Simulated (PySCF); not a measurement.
Predicted microwave data (PBE0/def2-SVPD in PySCF (dipole) on a GFN2-xTB geometry, gas phase) for one isomer of C7H5F3:

```
Rotational constants : A = 2269, B = 1053, C = 872.1 MHz
Dipole components    : |μa| = 0.48 D, |μb| = 2.38 D, |μc| = 0.58 D
Inertial defect      : -123.30 u·Å²
κ                    : -0.74
```

Question: Which structure is it? (One computed conformer of each.)
A. `C=C1C=C(C(F)(F)F)C1=C`
B. `[F:1][C:2]1=[CH:3][C@@:4]2([CH:5]([F:6])[F:7])[CH:8]=[CH:9][C@@H:10]12` with C3–C4–C5–F6 67°
C. `[F:1][C:2]([F:3])=[C:4]([F:5])[C:6]1=[CH:7][CH:8]=[CH:9][CH2:10]1` with C2–C4–C6–C7 180°
D. `[F:1][c:2]1[cH:3][cH:4][cH:5][cH:6][c:7]1[CH:8]([F:9])[F:10]` with C6–C7–C8–F9 -62°
E. `[F:1][C:2]1=[CH:3][C@@H:4]2[C:5]([CH:6]([F:7])[F:8])=[CH:9][C@H:10]12` with C4–C5–C6–F7 58°

Answer: B. It is FC1=C[C@@]2(C(F)F)C=C[C@@H]12, an asymmetric top, point group C1. The candidates at the same level (rigid rotor, commonest isotopes):

```json
{"SMILES": "C=C1C=C(C(F)(F)F)C1=C", "A (MHz)": "2590", "B (MHz)": "912.6", "C (MHz)": "764.6", "μa (D)": "2.60", "μb (D)": "0.56", "μc (D)": "0.00", "Δ (u·Å²)": "-87.87", "point group": "Cs", "rotor": "asymmetric top"}
{"SMILES": "FC1=C[C@@H]2C(C(F)F)=C[C@H]12", "A (MHz)": "3242", "B (MHz)": "774.6", "C (MHz)": "728.0", "μa (D)": "0.43", "μb (D)": "1.69", "μc (D)": "0.43", "Δ (u·Å²)": "-114.13", "point group": "C1", "rotor": "near-prolate asymmetric top"}
{"SMILES": "Fc1ccccc1C(F)F", "A (MHz)": "2122", "B (MHz)": "1068", "C (MHz)": "811.8", "μa (D)": "2.72", "μb (D)": "0.45", "μc (D)": "0.08", "Δ (u·Å²)": "-88.76", "point group": "near Cs", "rotor": "asymmetric top"}
{"SMILES": "FC1=C[C@@]2(C(F)F)C=C[C@@H]12", "A (MHz)": "2269", "B (MHz)": "1053", "C (MHz)": "872.1", "μa (D)": "0.48", "μb (D)": "2.38", "μc (D)": "0.58", "Δ (u·Å²)": "-123.30", "point group": "C1", "rotor": "asymmetric top"}
{"SMILES": "FC(F)=C(F)C1=CC=CC1", "A (MHz)": "2784", "B (MHz)": "887.7", "C (MHz)": "675.9", "μa (D)": "1.92", "μb (D)": "1.01", "μc (D)": "0.00", "Δ (u·Å²)": "-3.09", "point group": "Cs", "rotor": "asymmetric top"}
```

`FC(F)=C(F)C1=CC=CC1` has A 23 % too high; `C=C1C=C(C(F)(F)F)C1=C` has A 14 % too high; `Fc1ccccc1C(F)F` has C 7 % too low; `FC1=C[C@@H]2C(C(F)F)=C[C@H]12` has A 43 % too high. No structure here is proved a minimum.

Time and hardware: 5 timed runs behind this (TDDFT PBE0/def2-SVPD; inputs of 15 atoms) took 35 to 76 s of wall time each (median 50 s), on one thread of various AMD EPYC, Arm Neoverse and Intel Xeon processors. The hosts were shared, so the times are rough.
